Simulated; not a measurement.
Be2+, configuration [He] (the NIST ground configuration). All-electron calculation, scalar-relativistic Kohn-Sham, PBE, spin-polarised, spherical densities, point nucleus. Program: a radial shooting solver on a logarithmic mesh with Libxc functionals.

Normalised radial functions P(r) = r R(r), r in bohr:

r,1s
0.02963,0.3888
0.03184,0.4142
0.03449,0.4439
0.03736,0.4754
0.04015,0.5052
0.04349,0.5400
0.04712,0.5765
0.05063,0.6109
0.05485,0.6507
0.05942,0.6922
0.06386,0.7308
0.06917,0.7751
0.07494,0.8206
0.08053,0.8625
0.08724,0.9098
0.0945,0.9577
0.1016,1.0009
0.11,1.0487
0.1192,1.0959
0.1281,1.1373
0.1387,1.1818
0.1503,1.2238
0.1628,1.2628
0.175,1.2948
0.1895,1.3260
0.2053,1.3519
0.2207,1.3702
0.239,1.3840
0.259,1.3904
0.2783,1.3893
0.3015,1.3797
0.3266,1.3611
0.3509,1.3364
0.3802,1.2999
0.4118,1.2540
0.4426,1.2049
0.4794,1.1423
0.5194,1.0720
0.5582,1.0030
0.6046,0.9213
0.655,0.8357
0.7039,0.7568
0.7625,0.6686
0.826,0.5816
0.8948,0.4975
0.9616,0.4256
1.042,0.3513
1.128,0.2838
1.213,0.2297
1.314,0.1774
1.423,0.1333
1.529,0.1005
1.657,0.0713

1s: eigenvalue -132.28 eV, 0 radial nodes, <r> = 0.417 bohr, 90 % of the charge inside 0.753 bohr.

Time and hardware: the calculation behind this took 0.06 s (wall time) on one thread (processor not recorded).
